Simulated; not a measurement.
Values are calculated unless marked as measured or tabulated.
All-electron atom: Hs V in [Rn] 5f14 6d4. Level of theory: Dirac Kohn-Sham, PBE, spin-unpolarised, spherical densities, finite nucleus; open shells are shared between the two j in proportion to 2j + 1; Fermi nuclear charge, rms radius 5.97 fm (estimated from 0.836 A^(1/3) + 0.57 fm) (a radial shooting solver on a logarithmic mesh with Libxc functionals).

Radial electron density D(r) = 4 pi r^2 rho(r):

```
   r/bohr * D(r) (the largest magnitude, 217, reaches the edge; | marks zero)
 0.002069 |                            *
 0.002409 |                                *
 0.002804 |                                   *
 0.003239 |                                       *
  0.00377 |                                          *
 0.004389 |                                            *
  0.00511 |                                              *
 0.005901 |                                               *
  0.00687 |                                               *
 0.007997 |                                             *
  0.00931 |                                            *
  0.01075 |                                          *
  0.01252 |                                        *
  0.01457 |                                       *
  0.01696 |                                         *
  0.01959 |                                           *
  0.02281 |                                               *
  0.02655 |                                                   *
  0.03067 |                                                      *
   0.0357 |                                                      *
  0.04156 |                                                   *
  0.04838 |                                               *
  0.05588 |                                            *
  0.06505 |                                              *
  0.07573 |                                                  *
  0.08816 |                                                      *
   0.1018 |                                                      *
   0.1185 |                                                *
    0.138 |                                        *
   0.1594 |                                     *
   0.1855 |                                       *
    0.216 |                                          *
   0.2514 |                                        *
   0.2904 |                                *
    0.338 |                      *
   0.3935 |                 *
   0.4581 |                *
   0.5291 |                *
   0.6159 |               *
    0.717 |            *
   0.8347 |         *
    0.964 |      *
    1.122 |    *
    1.307 |   *
    1.509 | *
    1.757 | *
    2.045 |*
    2.381 *
    2.749 *
    3.201 *
    3.726 *
    4.338 *
     5.01 *
    5.832 *
```

D(r) has 5 maxima, at r = 0.00619, 0.0327, 0.0940, 0.225, 0.517 bohr, and minima at 0.0142, 0.0577, 0.163, 0.447 bohr, inside which lie 2.20, 10.65, 30.39, 63.68 electrons.

Cost: the run behind this took 0.15 s of wall time on one thread (processor not recorded).
